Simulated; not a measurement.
Results of a calculation; reference values are marked as such.
Tc25+, 18 electrons, occupied as [Ar].

Code: a radial shooting solver on a logarithmic mesh with Libxc functionals. Model: Dirac Kohn-Sham, PBE, spin-unpolarised, spherical densities, point nucleus.

Energy parts (hartree):
| part | energy |
|---|---|
| total | -3883.62883 |
| kinetic | 4051.12425 |
| electron-nucleus | -8608.53529 |
| Hartree | 765.82966 |
| exchange-correlation | -92.04745 |

Orbitals (lengths in bohr, moments of r in powers of bohr):
| orbital | occ. | eigenvalue (hartree) | <r> | small-component weight |
|---|---|---|---|---|
| 1s1/2 | 2 | -807.4159 | 0.03429 | 2.46e-02 |
| 2s1/2 | 2 | -149.7025 | 0.1479 | 5.16e-03 |
| 2p1/2 | 2 | -141.4721 | 0.1260 | 5.14e-03 |
| 2p3/2 | 4 | -137.0700 | 0.1305 | 4.97e-03 |
| 3s1/2 | 2 | -52.67377 | 0.3743 | 1.76e-03 |
| 3p1/2 | 2 | -49.70492 | 0.3606 | 1.71e-03 |
| 3p3/2 | 4 | -48.72958 | 0.3680 | 1.67e-03 |

The highest occupied level is 3p3/2 at -1326.0 eV. The density falls to 0.001 e/bohr^3 at r = 1.05 bohr. For comparison, the ionisation energy in NIST's Atomic Spectra Database is 1354 eV (semi-empirical). In exact Kohn-Sham theory the highest level is minus the ionisation energy, but local and semilocal functionals leave it too shallow, through self-interaction and a potential that decays too fast; potentials with the right tail come closer.

Run time: the calculation behind this took 0.05 s of wall time on one thread of Arm Neoverse V2. The host was shared, so the time is rough.
